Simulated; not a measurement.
Reaction (formal exchange of groups at a Ge–Si bond): `S[SiH2][SiH2][GeH3]` + `C=NCF` → `C=N[CH](F)[GeH3]` + `[SiH3][SiH2]S`

Isolated molecules relaxed with PBE0-D4/def2-TZVP; ΔE leaves out vibrations. CCSD(T)/CBS is the MP2 limit (def2-TZVPP, def2-QZVPP) plus CCSD(T) − MP2 in def2-TZVPP, frozen cores. Functionals use def2-TZVPP. For Ge outer-core shells are correlated without core-valence functions, which leaves a few kJ/mol of doubt a bond. Scalar relativity is left out up to krypton. Each species was taken in one conformer, which may not be the lowest.

```
             level  ΔE (kJ/mol)  difference from CCSD(T)/CBS
           ωB97X-V         67.6                         -1.4
           ωB97M-V         66.9                         -2.1
            B2PLYP         66.5                         -2.5
               PBE         73.1                          4.1
            r2SCAN         71.7                          2.7
     HF/def2-TZVPP         66.1                         -2.9
SCS-MP2/def2-TZVPP         63.2                         -5.8
   CCSD/def2-TZVPP         67.4                         -1.6
     HF/def2-QZVPP         65.6                         -3.4
     MP2/CBS(def2)         67.5                         -1.5
       CCSD(T)/CBS         69.0                            0
```

Largest T1 diagnostic among the species: 0.012.

CCSD(T)/CBS has its own doubt, a few kJ/mol and more with outer-core shells, so smaller differences from it don't rank the levels.

Wall times of runs on species here (8 to 12 atoms): PBE0-D4/def2-TZVPP single point (4 runs), 1.7 to 4.8 s each on 2 to 4 threads; B97M-V/def2-TZVPP single point (2 runs), 6 to 11 s each on 2 threads; PBE0-D4/def2-TZVP relaxation (4 runs), 16 to 31 s each on 2 to 4 threads; PBE0-D4/def2-TZVP vibrational analysis (2 runs), 68 s to 1.8 min each on 2 threads. They ran on various Arm Neoverse and Intel Xeon processors. The hosts were shared with other jobs. The program was a development build.
